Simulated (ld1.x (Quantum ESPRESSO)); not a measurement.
**Logarithmic derivatives: Pm, PAW**

ld1.x (Quantum ESPRESSO) 7.5 input, shortened:

```
&input
   title='Pm', zed=61., rel=1, dft='PBE', iswitch=3,
   config='[Xe] 4f5 5d0.5 6s1.5 6p0'
 /
 &inputp
   pseudotype=3, lpaw=.true., tm=.true., lloc=-2, rcloc=2.40,
   nlcc=.true., new_core_ps=.true.,
   which_augfun='PSQ', rmatch_augfun=1.00
 /
8
5S  1  0   2.00   0.00  2.10  2.50  0.0
6S  2  0   1.50   0.00  2.10  2.50  0.0
5P  2  1   6.00   0.00  2.75  2.90  0.0
6P  3  1   0.00   0.00  2.75  2.90  0.0
5D  3  2   0.50   0.00  3.45  4.35  0.0
5D  3  2   0.00   4.90  3.45  4.35  0.0
4F  4  3   5.00   0.00  1.10  1.45  0.0
4F  4  3   0.00   1.00  1.10  1.45  0.0
 &test
   configts(1)='4f5 5s2 5p6 5d0.5 6s1.5 6p0'
 /
```

The phase is arctan(r·u′/u) with u = r·R(r), unwrapped; energies in Ry, scanned from -5 to 5 Ry. A pole is an energy at which the radial function vanishes at the test radius. The pseudo phase is shifted by a multiple of π to meet the all-electron one at the reference energy, and phase errors are pseudo minus all-electron; the curves can meet again beyond the range given. Levels narrower than the energy grid can be missing from the lists of poles.

Problem. For each channel, where are the poles, and over which energies does the pseudopotential scatter like the atom?

Solution.

```csv
channel,radius (bohr),reference energy (Ry),"poles, all-electron","poles, pseudo",unbroken range about the reference energy with phases within 0.05 rad,phase error 1 Ry above the reference energy (rad)
s,4.69,-0.24,"0.22, 2.84","0.22, 2.80",below 4.1,-0.001
p,4.69,-0.08,"-1.61, 0.76, 3.56","-1.61, 0.75, 3.21",below 1.6,-0.003
d,4.69,-0.11,"0.04, 1.83, 4.88","0.06, 2.84, 4.88",below 0.2,+1.784
f,4.69,-0.11,"1.39, 3.58","1.39, 3.60",below 4.7,-0.000
```

Phases in the f channel:

| E (Ry) | all-electron | pseudo |
| --- | --- | --- |
| -5.00 | 1.478 | 1.478 |
| -4.74 | 1.475 | 1.475 |
| -4.48 | 1.473 | 1.473 |
| -4.22 | 1.470 | 1.470 |
| -3.96 | 1.467 | 1.467 |
| -3.70 | 1.464 | 1.464 |
| -3.44 | 1.460 | 1.460 |
| -3.18 | 1.456 | 1.456 |
| -2.92 | 1.451 | 1.451 |
| -2.66 | 1.446 | 1.446 |
| -2.40 | 1.440 | 1.440 |
| -2.14 | 1.433 | 1.433 |
| -1.88 | 1.425 | 1.425 |
| -1.62 | 1.416 | 1.416 |
| -1.36 | 1.404 | 1.404 |
| -1.10 | 1.389 | 1.389 |
| -0.84 | 1.370 | 1.370 |
| -0.58 | 1.342 | 1.342 |
| -0.32 | 1.298 | 1.298 |
| -0.06 | 1.291 | 1.290 |
| 0.20 | 1.126 | 1.126 |
| 0.46 | 0.709 | 0.709 |
| 0.72 | -0.739 | -0.739 |
| 0.98 | -1.337 | -1.337 |
| 1.24 | -1.511 | -1.511 |
| 1.50 | -1.607 | -1.607 |
| 1.76 | -1.698 | -1.698 |
| 2.02 | -1.850 | -1.849 |
| 2.28 | -2.509 | -2.493 |
| 2.54 | -4.235 | -4.225 |
| 2.80 | -4.527 | -4.523 |
| 3.06 | -4.622 | -4.619 |
| 3.32 | -4.674 | -4.672 |
| 3.58 | -4.712 | -4.709 |
| 3.84 | -4.746 | -4.742 |
| 4.10 | -4.783 | -4.777 |
| 4.36 | -4.833 | -4.822 |
| 4.62 | -4.924 | -4.896 |
| 4.88 | -5.213 | -5.081 |

Run time: the calculation behind this needed 2.3 s of wall time on one thread (processor not recorded).
